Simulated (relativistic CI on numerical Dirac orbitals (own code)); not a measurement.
**Electric-dipole lines of Mt89+**

Method of calculation: Dirac-Coulomb-Breit CI, separate exchange-only KLI orbitals for each configuration, a model potential for QED, unscaled Slater integrals (own radial code, finite nucleus).

CI space (outside the closed core [Ne]): 3s2.3p6.3d2, 3s2.3p5.3d3, 3s.3p6.3d3, 3s2.3p6.3d.4s, 3s2.3p6.3d.4p, 3s2.3p6.3d.4d, 3s2.3p5.3d2.4s, 3s2.3p6.3d.4f, 3s2.3p6.4s2, 3s2.3p5.3d2.4p, 3s2.3p6.4s.4p, 3s2.3p5.3d2.4d, 3s2.3p5.3d2.4f, 3s2.3p6.3d.5s, 3s.3p6.3d2.4s, 3s2.3p6.3d.5p, 3s2.3p6.4p.4d, 3s2.3p6.3d.5d, 3s2.3p6.3d.5f, 3s2.3p6.3d.5g, 3s.3p6.3d2.4p, 3p6.3d4, 3p5.3d5, 3p5.3d4.4s, 3s2.3p6.4s.4d, 3s2.3p5.4s2.4d, 3s2.3p6.4p2, 3s2.3p5.4s.4p2, 3p6.3d3.4s, 3p5.3d3.4s2, 3s2.3p6.4d2, 3s2.3p5.4s.4d2. Double excitations out of closed p, d and f shells are left out; levels of such configurations are missing from the list, as are those of other unlisted configurations, and high levels can miss mixing partners. These lack a partner that the ground configuration has and come out too high: 3s2.3p5.3d2.4p, 3s2.3p5.3d2.4d, 3s2.3p5.3d2.4f.

```tsv
λ vac (nm)	Lower	Upper	A (s⁻¹)	log gf	S velocity/length
0.18135	3s2.3p6.3d2 3P_0 [2]	3s2.3p5.3d2.4d 3D°_1 [371]	1.03e+15	0.18	0.97
0.18136	3s2.3p6.3d2 3F_2 [1]	3s2.3p5.3d2.4d 3D°_1 [359]	8.15e+14	0.08	0.97
0.18137	3s2.3p6.3d2 3F_2 [1]	3s2.3p5.3d2.4d 3F°_2 [357]	1.00e+15	0.39	0.97
0.18137	3s2.3p6.3d2 3F_2 [1]	3s2.3p5.3d2.4d 3G°_3 [356]	5.58e+14	0.28	0.97
0.18145	3s2.3p6.3d2 3F_2 [1]	3s2.3p5.3d2.4d 3G°_3 [354]	3.85e+14	0.12	0.97
0.18857	3s2.3p6.3d2 3F_2 [1]	3s2.3p6.3d.4f 3G°_3 [318]	1.73e+15	0.81	0.99
0.18897	3s2.3p6.3d2 3F_2 [1]	3s2.3p6.3d.4f 3F°_2 [317]	7.56e+14	0.31	0.99
0.18948	3s2.3p6.3d2 3P_0 [2]	3s2.3p6.3d.4f 3D°_1 [319]	1.07e+15	0.24	0.99
0.20053	3s2.3p6.3d2 3F_3 [3]	3s2.3p6.3d.4f 3G°_4 [323]	8.89e+14	0.68	0.99
0.20088	3s2.3p6.3d2 3P_2 [5]	3s2.3p6.3d.4f 3F°_3 [329]	8.20e+14	0.54	0.99
0.20090	3s2.3p6.3d2 1G_4 [6]	3s2.3p6.3d.4f 3H°_5 [331]	9.27e+14	0.79	1.00
0.20096	3s2.3p6.3d2 3P_1 [8]	3s2.3p6.3d.4f 3P°_2 [333]	8.40e+14	0.41	0.99
0.23188	3s2.3p6.3d2 1G_4 [6]	3s2.3p5.3d2.4s 1G°_4 [208]	1.97e+14	0.16	0.98
0.23259	3s2.3p6.3d2 3F_2 [1]	3s2.3p5.3d2.4s 3G°_3 [169]	2.43e+14	0.14	0.98
0.23268	3s2.3p6.3d2 3F_2 [1]	3s2.3p5.3d2.4s 3F°_2 [168]	2.18e+14	-0.05	0.98
0.23278	3s2.3p6.3d2 3F_3 [3]	3s2.3p5.3d2.4s 3G°_4 [190]	1.92e+14	0.15	0.98
0.23316	3s2.3p6.3d2 1G_4 [6]	3s2.3p5.3d2.4s 1H°_5 [197]	1.80e+14	0.21	0.98
0.40995	3s2.3p6.3d2 3F_2 [1]	3s2.3p5.3d3 3D°_1 [83]	1.63e+14	0.09	0.95
0.41201	3s2.3p6.3d2 3F_3 [3]	3s2.3p5.3d3 3F°_3 [93]	6.45e+13	0.06	0.95
0.41230	3s2.3p6.3d2 1G_4 [6]	3s2.3p5.3d3 1F°_3 [97]	1.25e+14	0.35	0.97
0.41352	3s2.3p6.3d2 3F_3 [3]	3s2.3p5.3d3 3D°_2 [92]	1.21e+14	0.19	0.96
0.41408	3s2.3p6.3d2 1G_4 [6]	3s2.3p5.3d3 1G°_4 [94]	1.46e+14	0.53	0.93
0.41537	3s2.3p6.3d2 3F_4 [14]	3s2.3p5.3d3 3G°_5 [122]	1.13e+14	0.51	0.93
0.41543	3s2.3p6.3d2 3F_4 [14]	3s2.3p5.3d3 3F°_4 [121]	1.13e+14	0.42	0.94
0.41893	3s2.3p6.3d2 3F_2 [1]	3s2.3p5.3d3 3F°_2 [82]	9.18e+13	0.08	0.95
0.42661	3s2.3p5.3d3 3H°_6 [15]	3s.3p6.3d3 3G_5 [102]	1.25e+14	0.58	0.96
0.42785	3s2.3p5.3d3 3F°_3 [9]	3s.3p6.3d3 3D_2 [85]	1.46e+14	0.30	0.96
0.42843	3s2.3p5.3d3 5G°_4 [12]	3s.3p6.3d3 5F_3 [98]	1.10e+14	0.33	0.96
1.2545	3s2.3p6.3d2 1G_4 [6]	3s2.3p5.3d3 1G°_4 [65]	9.05e+12	0.28	0.82
1.2565	3s2.3p6.3d2 3F_2 [1]	3s2.3p5.3d3 3G°_3 [31]	7.65e+12	0.10	0.83
```

Terms are leading LS components. Brackets give the number of a level in order of energy, since labels repeat. The list gives strong lines, with weight on those to low levels, among the lowest 400 of 2546 levels, so that lines to higher ones, which can be the strongest, are missing. Levels whose partners in the same complex of configurations lie outside the list can be far off, and so can their lines. Rates are taken at the computed energies, electric ones in the length gauge. A velocity-to-length ratio far from 1 marks an uncertain rate.

At this charge energies of transitions that change n are usually good to better than 1 %, and those within a shell (Δn = 0) to a few per cent.

LS names give the leading component of a level, which can be under half, so a name can repeat, a term be missing and a line seem to break the LS rules.

Time and hardware: the calculation behind this took 3.3 s (wall time) on one thread of Arm Neoverse V2. The host was shared with other jobs, which can slow a run.
